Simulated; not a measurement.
Reaction (formal exchange of groups at a C–C bond): `C=C(C)C(=O)Cl` + `FC(F)F` → `O=C(Cl)C(F)(F)F` + `C=CC`

Computed with an electronic-structure code on PBE0-D4/def2-TZVP structures; ΔE is electronic, products minus reactants. CCSD(T)/CBS adds triple-zeta CCSD(T) − MP2 to the extrapolated MP2 energy (def2 sets, frozen cores). This one scheme is used for every species. Functionals use def2-TZVPP. One conformer a species, not always the lowest.

`C=C(C)C(=O)Cl`:

```xyz
11

C     0.019   -1.173   -0.962
C    -0.006   -0.190   -0.064
C     0.117    1.255   -0.414
C    -0.167   -0.621    1.352
O    -0.274   -1.732    1.747
Cl   -0.195    0.731    2.523
H     0.133   -0.960   -2.019
H    -0.074   -2.207   -0.656
H     0.981    1.710    0.075
H    -0.761    1.818   -0.091
H     0.227    1.368   -1.492
```

`FC(F)F`:

Z-matrix (Å, degrees):
```
C
F 1 1.331
F 1 1.331 2 108.5
F 1 1.331 2 108.5 3 -117.7
H 1 1.093 2 110.4 3 121.1
```

`O=C(Cl)C(F)(F)F`:

Cartesian coordinates in Å:
```
O -1.119 1.511 -0.022
C -0.683 0.468 -0.348
Cl -1.296 -0.485 -1.673
C 0.512 -0.221 0.357
F 0.940 0.533 1.351
F 1.506 -0.406 -0.505
F 0.139 -1.401 0.840
```

`C=CC`:

Z-matrix (Å, degrees):
```
C
C 1 1.490
H 1 1.095 2 111.0
H 1 1.095 2 111.0 3 118.3
H 1 1.092 2 111.5 3 -120.8
C 2 1.325 1 125.1 3 120.8
H 2 1.088 1 116.2 3 -59.2
H 6 1.084 2 121.6 1 -180.0
H 6 1.086 2 121.4 1 0.0
```

```tsv
level	ΔE (kJ/mol)
PBE-D4	55.5
revPBE-D4	56.3
BLYP-D4	56.7
ωB97M-V	51.3
HF/def2-TZVPP	51.5
SCS-MP2/def2-TZVPP	58.9
MP2/def2-QZVPP	63.6
SCS-MP2/def2-QZVPP	59.3
```

(1) What does CCSD(T)/CBS give? (Estimate.)

Largest T1 diagnostic among the species: 0.014.

## Answers

(1) The calculation gave: +56.5 kJ/mol. The listed levels differ from it by -1.0, -0.2, 0.2, -5.2, -5.0, 2.4, 7.1, 2.8 kJ/mol.

At CCSD(T), def2-SVP lies −5.7 kJ/mol from the extrapolated value and def2-TZVPP −0.7 kJ/mol. The D4 term adds +3.9 kJ/mol with B3LYP and +2.2 kJ/mol with PBE0; it sums over pairs of atoms, weighted by their polarisabilities, and B3LYP, whose exchange is more repulsive, gets the larger term.

B3LYP here is the variant with VWN-RPA as its local correlation; programs differ in this.

CCSD(T)/CBS has its own doubt, a few kJ/mol and more with outer-core shells, so smaller differences from it don't rank the levels.

Wall-clock times of runs on species here (5 to 11 atoms): revPBE-D4/def2-TZVPP single point (4 runs), 0.6 to 2.3 s each on 2 to 4 threads; CCSD(T)/def2-SVP single point (4 runs), 0.5 to 10 s each on 2 to 4 threads; MP2/def2-QZVPP single point (3 runs), 7.5 to 26 s each on 2 to 4 threads, plus one NVIDIA H100 GPU for one of the runs; PBE0-D4/def2-TZVP vibrational analysis (4 runs), 11 s to 2.8 min each on 2 to 4 threads, plus one NVIDIA H100 GPU for one of the runs. They ran on AMD EPYC 7R13 or Arm Neoverse V2 (where recorded). Some hosts and some GPUs were shared, so the times are rough. The program was a development build.
